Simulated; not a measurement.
Computed with an electronic-structure code on PBE0-D4/def2-TZVP structures; ΔE is electronic, products minus reactants. CCSD(T)/CBS adds triple-zeta CCSD(T) − MP2 to the extrapolated MP2 energy (def2 sets, frozen cores). This one scheme is used for every species. Functionals use def2-TZVPP. One conformer a species, not always the lowest.

Consider the ligand exchange at the Si–O bond: `COB(S)O[SiH3]` + `C#CO` → `C#CO[SiH3]` + `COB(O)S`.

```csv
level,ΔE (eV)
PBE-D4,-0.04
HF/def2-QZVPP,-0.03
```

(1) What does CCSD(T)/CBS give? (Best estimate.)

Largest T1 diagnostic among the species: 0.013.

Answers

(1) The program gave: -0.04 eV. The listed levels differ from it by 0.00, 0.01 eV.

The D4 term adds +0.03 eV with B3LYP and +0.02 eV with PBE0; it sums over pairs of atoms, weighted by their polarisabilities, and B3LYP, whose exchange is more repulsive, gets the larger term.

B3LYP here is the variant with VWN-RPA as its local correlation; programs differ in this.

CCSD(T)/CBS has its own doubt, a few kJ/mol and more with outer-core shells, so smaller differences from it don't rank the levels.

Wall times of runs on species here: PBE0-D4/def2-TZVP vibrational analysis (2 runs), 10 to 81 s each. They ran on 2 to 4 threads of Arm Neoverse V2. Shared hosts; development build.
